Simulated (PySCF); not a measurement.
The aim was a calculation of C3H7 (SMILES [CH2]CC), doublet, at a GFN2-xTB geometry with PySCF with CCSD/3-21G.

Input for PySCF:
```python
from pyscf import gto, scf, cc

mol = gto.Mole()
mol.atom = '''
C 
C  1 1.471681
C  1 1.544814 2 111.889869
H  1 1.093845 2 110.167283 3 -119.758830
H  1 1.092810 4 108.672541 2 120.932731
H  3 1.087449 1 110.078571 5 58.727016
H  2 1.072705 1 120.649426 5 32.207564
H  2 1.072841 7 118.180759 1 -169.475524
H  3 1.087134 6 108.857079 1 -120.910222
H  3 1.087145 9 108.572112 6 118.369960
'''
mol.basis = '3-21g'
mol.spin = 1
mol.verbose = 4
mol.build()

mf = scf.UHF(mol)
mf.kernel()

mycc = cc.CCSD(mf)
mycc.max_cycle = 3
mycc.kernel()
print('E(CCSD) = %.10f' % mycc.e_tot)
```

The log (banner, timings and long lists left out):

```
DIIS = <class 'pyscf.scf.diis.CDIIS'>
diis_start_cycle = 1
diis_space = 8
diis_damp = 0
SCF conv_tol = 1e-09
SCF conv_tol_grad = None
SCF max_cycles = 50
direct_scf = True
direct_scf_tol = 1e-13
number electrons alpha = 13  beta = 12
Set gradient conv threshold to 3.16228e-05
init E= -117.179109783421

cycle= 1 E= -116.944681849542  delta_E= 0.234  |g|= 0.194  |ddm|= 1.88
cycle= 2 E= -116.976870583849  delta_E= -0.0322  |g|= 0.0636  |ddm|= 0.303
cycle= 3 E= -116.980608971877  delta_E= -0.00374  |g|= 0.0248  |ddm|= 0.124
cycle= 4 E= -116.981241475648  delta_E= -0.000633  |g|= 0.0104  |ddm|= 0.0415
cycle= 5 E= -116.981437738972  delta_E= -0.000196  |g|= 0.00365  |ddm|= 0.0317
cycle= 6 E= -116.981462569996  delta_E= -2.48e-05  |g|= 0.00134  |ddm|= 0.0112
cycle= 7 E= -116.98146603966  delta_E= -3.47e-06  |g|= 0.000401  |ddm|= 0.00457
cycle= 8 E= -116.981466368974  delta_E= -3.29e-07  |g|= 0.000155  |ddm|= 0.00141
cycle= 9 E= -116.981466420993  delta_E= -5.2e-08  |g|= 6.78e-05  |ddm|= 0.000569
cycle= 10 E= -116.981466432303  delta_E= -1.13e-08  |g|= 2.14e-05  |ddm|= 0.000313
cycle= 11 E= -116.981466433104  delta_E= -8.01e-10  |g|= 1.03e-05  |ddm|= 6.81e-05
Extra cycle  E= -116.981466433234  delta_E= -1.3e-10  |g|= 6.44e-06  |ddm|= 1.99e-05
converged SCF energy = -116.981466433234  <S^2> = 0.76316102  2S+1 = 2.013118

******** <class 'pyscf.cc.uccsd.UCCSD'> ********
CC2 = 0
CCSD nocc = (np.int64(13), np.int64(12)), nmo = (41, 41)
max_cycle = 3
direct = 0
conv_tol = 1e-07
conv_tol_normt = 1e-06
diis_space = 6
diis_start_cycle = 0
diis_start_energy_diff = 1e+09
Init t2, MP2 energy = -0.25956143769507
Init E_corr(UCCSD) = -0.259561437730362
cycle = 1  E_corr(UCCSD) = -0.286474081170669  dE = -0.0269126434  norm(t1,t2) = 0.0625746
cycle = 2  E_corr(UCCSD) = -0.295082307746356  dE = -0.00860822658  norm(t1,t2) = 0.0237789
cycle = 3  E_corr(UCCSD) = -0.300084367634372  dE = -0.00500205989  norm(t1,t2) = 0.0115795
UCCSD not converged
E(UCCSD) = -117.2815508008684  E_corr = -0.3000843676343716
E(CCSD) = -117.2815508009
```

Find the mistake and give the fix.

mycc.max_cycle is too small. The run doesn't converge: `UCCSD not converged`. Mend: leave the default.
```diff
 mycc = cc.CCSD(mf)
-mycc.max_cycle = 3
 mycc.kernel()
```
The mended run converges to -117.28164 Eh.
